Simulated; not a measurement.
Program: an electronic-structure code. Geometries: PBE0-D4/def2-TZVP. ΔE: electronic, gas phase. CCSD(T)/CBS adds triple-zeta CCSD(T) − MP2 to the extrapolated MP2 energy (def2 sets, frozen cores). This one scheme is used for every species. Functionals use def2-TZVPP. One conformer a species, not always the lowest.

Consider the ligand exchange at a B–F bond: `O=C=NB(F)Cl` + HCl → `O=C=NB(Cl)Cl` + H–F.

`O=C=NB(F)Cl`:

```xyz
6

O     0.061   -2.501    0.733
C     0.234   -1.432    0.330
N     0.499   -0.346   -0.120
B     0.011    0.965   -0.298
F     0.766    1.851   -0.908
Cl   -1.571    1.463    0.263
```

HCl:

Cartesian coordinates in Å:
```
Cl -0.362 -0.312 0.425
H 0.362 0.312 -0.425
```

`O=C=NB(Cl)Cl`:

```xyz
6

O    -2.668   -0.067   -0.198
C    -1.515   -0.144   -0.250
N    -0.327   -0.279   -0.375
B     0.962    0.035    0.086
Cl    1.197    1.091    1.462
Cl    2.350   -0.637   -0.724
```

H–F:

Cartesian coordinates in Å:
```
F -0.178 0.274 -0.324
H 0.178 -0.274 0.324
```

```tsv
level	ΔE (kcal/mol)
r2SCAN	14.9
HF/CBS(def2)	19.5
```

**Question.** What does CCSD(T)/CBS give? (Estimate.)

**Answer.** The calculation gave: +13.3 kcal/mol. The listed levels differ from it by 1.6, 6.2 kcal/mol.

Largest T1 diagnostic among the species: 0.015.

From BLYP to BHLYP (50 % exact exchange), in def2-TZVPP and without D4, ΔE moves by +1.2 kcal/mol. At CCSD(T), def2-SVP lies +3.2 kcal/mol from the extrapolated value and def2-TZVPP +1.2 kcal/mol.

CCSD(T)/CBS has its own doubt, a few kJ/mol and more with outer-core shells, so smaller differences from it don't rank the levels.

Wall times of runs on species here (2 to 6 atoms): PBE0-D4/def2-TZVPP single point (4 runs), 0.15 to 4.7 s each; CCSD(T)/def2-SVP single point (4 runs), 0.1 to 8 s each; PBE0-D4/def2-TZVP relaxation (4 runs), 0.65 to 94 s each; CCSD(T)/def2-TZVPP single point (4 runs), 0.25 s to 3.4 min each; PBE0-D4/def2-TZVP vibrational analysis (4 runs), 1.2 s to 3.2 min each. They ran on 2 to 4 threads of Arm Neoverse V2 (where recorded). Some hosts were shared with other jobs. The program was a development build.
